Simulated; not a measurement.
`BC(C)(C)Cl` + H₂ → `BC(C)Cl` + CH₄  (hydrogenolysis of a C–C bond)

Isolated molecules relaxed with PBE0-D4/def2-TZVP; ΔE leaves out vibrations. CBS: MP2 limit from def2 TZ/QZ plus the TZ coupled-cluster correction, frozen cores. This one scheme is used for every species. Functionals use def2-TZVPP. B3LYP here is the variant with VWN-RPA as its local correlation; programs differ in this. Close contacts that the SMILES don't draw, and that count in the energies: Cl···B 2.09 Å in `BC(C)(C)Cl`; Cl···B 2.13 Å in `BC(C)Cl`.

CCSD(T)/CBS gives -12.4 kcal/mol.

Q: Another level gave -12.9 kcal/mol. Which?
A. B3LYP/def2-TZVPP
B. CCSD/def2-TZVPP
C. HF/def2-TZVPP
D. PBE0-D4/def2-TZVPP

A: D. PBE0-D4 -12.9, B3LYP -16.3, CCSD/def2-TZVPP -13.9, HF/def2-TZVPP -18.8 kcal/mol.

Largest T1 diagnostic among the species: 0.011.

The D4 term adds +2.9 kcal/mol with B3LYP and +1.6 kcal/mol with PBE0; it sums over pairs of atoms, weighted by their polarisabilities, and B3LYP, whose exchange is more repulsive, gets the larger term. In def2-TZVPP, CCSD(T) changes the Hartree–Fock value by +6.2 kcal/mol (the triples alone add +1.3 kcal/mol) and MP2 changes it by +7.4 kcal/mol.

CCSD(T)/CBS has its own doubt, a few kJ/mol and more with outer-core shells, so smaller differences from it don't rank the levels.

Wall times of runs on species here (2 to 13 atoms): PBE0-D4/def2-TZVP vibrational analysis (3 runs), 0.15 s to 4.3 min each on 2 threads; CCSD(T)/def2-TZVPP single point (4 runs), 0.1 s to 3.4 min each on 2 to 4 threads. They ran on Arm Neoverse N1 or Arm Neoverse V1 (where recorded). Some hosts were shared, so the times are rough. The program was a development build.
